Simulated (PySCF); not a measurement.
# Dipole moment and polarisability of `CS[SiH2]OCO[SiH3]`

C2H10O2SSi2.
Cartesian coordinates in Å at the GFN2-xTB level; atoms count from 1:
```xyz
17
C2H10O2SSi2 angstrom
C     -3.3209    1.0969    0.5236
S     -1.9072    0.4618    1.4793
Si    -0.8199   -0.3696   -0.1342
O      0.4385   -1.0359    0.6274
C      1.4943   -1.6876    0.0333
O      2.5913   -0.8965   -0.1620
Si     2.7820    0.7195   -0.2208
H     -4.0059    1.5502    1.2312
H     -2.9773    1.8389   -0.1884
H     -3.8093    0.2783    0.0069
H     -0.4573    0.6725   -1.0936
H     -1.6096   -1.3973   -0.8166
H      1.1829   -2.1131   -0.9349
H      1.7866   -2.5112    0.7017
H      2.1879    1.2686   -1.4473
H      4.2355    0.7357   -0.2499
H      2.2015    1.4008    0.9334
```

Level: CAM-B3LYP/def2-SVPD (PySCF), static field, nuclei fixed, core orbitals frozen in the response. The polarisability tensor in these axes (au):

```
x   118.77  -6.49  -5.07
y    -6.49  96.28   2.45
z    -5.07   2.45  92.95
```

What are the eigenvalues, a third of the trace, and Δα (Δα² = ½Σ(αi − αj)² over the three pairs)?

Principal values 91.53, 94.90 and 121.58 au; mean 102.67 au = 15.21 Å³ = 16.93 × 10⁻⁴⁰ C²·m²/J; Δα = 28.52 au (28 % of the mean).

What is the dipole moment, and where does it point?

(-1.39, 0.16, -1.73) D, 2.23 D in size, pointing from the negative to the positive side. Measured along this direction, the outermost atoms are H16 at the negative end and H10 at the positive end.

Find the Langevin capture rate constant for H3+ (3.023 u) meeting this molecule (153.994 u), k = 2.342 × 10⁻⁹ cm³/s × √(α in Å³ / reduced mass in u).

The reduced mass is 2.97 u, so k = 5.30 × 10⁻⁹ cm³/s. The formula leaves out the permanent dipole, which adds to the capture rate.

What molar refraction does this α imply?

Lorentz–Lorenz: R = (4π/3)N_A α = 2.5225 cm³/(mol·Å³) × 15.21 Å³ = 38.4 cm³/mol, in the limit of long wavelengths.

Traceless (Buckingham) quadrupole moment about the centre of nuclear charge: eigenvalues?

-7.11, 0.88, 6.23 D·Å. The values depend on the origin, since the dipole doesn't vanish. The electronic extent ⟨r²⟩ about the same centre is 1936 bohr², a root-mean-square distance of 2.57 Å for the 82 electrons.

Directions of the eigenvectors, and the extent of the frame along each?

Largest value along (0.95, -0.26, -0.19), where the nuclei span 8.29 Å; middle along (0.31, 0.90, 0.32), 4.25 Å; least along (0.09, -0.36, 0.93), 3.32 Å. The response follows the extents in order.

Form Σ f/ω² (atomic units) for the 8 lowest TDDFT singlets, given as eV and f, and set it beside the mean polarisability, which is this sum over all singlets: 5.35, 0.0028; 6.43, 0.0250; 6.78, 0.0073; 6.99, 0.0032; 7.06, 0.0056; 7.25, 0.0064; 7.33, 0.0483; 7.53, 0.0468.

They add up to 2.14 au, 2.1 % of the 102.67 au; the largest single term is 0.67 au, from the state at 7.33 eV. Terms in order: 0.07, 0.45, 0.12, 0.05, 0.08, 0.09, 0.67, 0.61 au. Higher excitations give the rest. The strengths listed sum to 0.145.

One conformer (not necessarily the lowest) at the GFN2-xTB geometry, without solvent, vibrations or thermal averaging. GFN2-xTB frequencies show an imaginary mode (47i cm⁻¹), so this geometry is no minimum at that level.

Cost: the TDDFT CAM-B3LYP/def2-SVPD run behind this (17 atoms in its input) took 2.7 min on one thread of Intel Xeon at 2.5 GHz, with a peak memory of 1.1 GiB. The host was shared, so the time is rough.
